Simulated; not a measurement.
Consider the redistribution: `B[SiH](C)CC` + `C[N](C)[AlH2]` → `B[SiH](C)C` + `CC[N](C)[AlH2]`.

Program: an electronic-structure code. Geometries: PBE0-D4/def2-TZVP. ΔE: electronic, gas phase. CCSD(T)/CBS is the MP2 limit (def2-TZVPP, def2-QZVPP) plus CCSD(T) − MP2 in def2-TZVPP, frozen cores. This one scheme is used for every species. DFT in def2-TZVPP. B3LYP here is the variant with VWN-RPA as its local correlation; programs differ in this. Each species was taken in one conformer, which may not be the lowest.

Task: Is it downhill or uphill in electronic energy at CCSD(T)/CBS, and by how much? (Estimate.)

Result: The calculation gave: Downhill: ΔE = -3.2 kcal/mol.

Task: What do these levels give: r2SCAN-D4, ωB97X-V, B2PLYP, PBE, PBE0, B3LYP, HF/def2-TZVPP, MP2/def2-TZVPP, MP2/def2-QZVPP, SCS-MP2/def2-QZVPP, HF/CBS(def2), CCSD/CBS(def2)? (Estimate.)

Result: the program gave: r2SCAN-D4 -3.5, ωB97X-V -3.0, B2PLYP -2.8, PBE -2.9, PBE0 -3.0, B3LYP -2.6, HF/def2-TZVPP -2.3, MP2/def2-TZVPP -3.2, MP2/def2-QZVPP -3.2, SCS-MP2/def2-QZVPP -2.9, HF/CBS(def2) -2.3, CCSD/CBS(def2) -3.1 kcal/mol.

Largest T1 diagnostic among the species: 0.012.

In def2-TZVPP, CCSD(T) changes the Hartree–Fock value by −0.8 kcal/mol (the triples alone add −0.1 kcal/mol) and MP2 changes it by −0.8 kcal/mol.

Wall times of runs on species here (12 to 16 atoms): PBE0-D4/def2-TZVPP single point (4 runs), 1.8 to 6 s each on 2 to 4 threads; CCSD(T)/def2-TZVPP single point (4 runs), 4.4 s to 9.3 min each on 2 to 4 threads, plus one NVIDIA H100 GPU for one of the runs. They ran on AMD EPYC 9R14 or Intel Xeon Platinum 8375C (where recorded). Some hosts and some GPUs were shared, and the program was a development build.
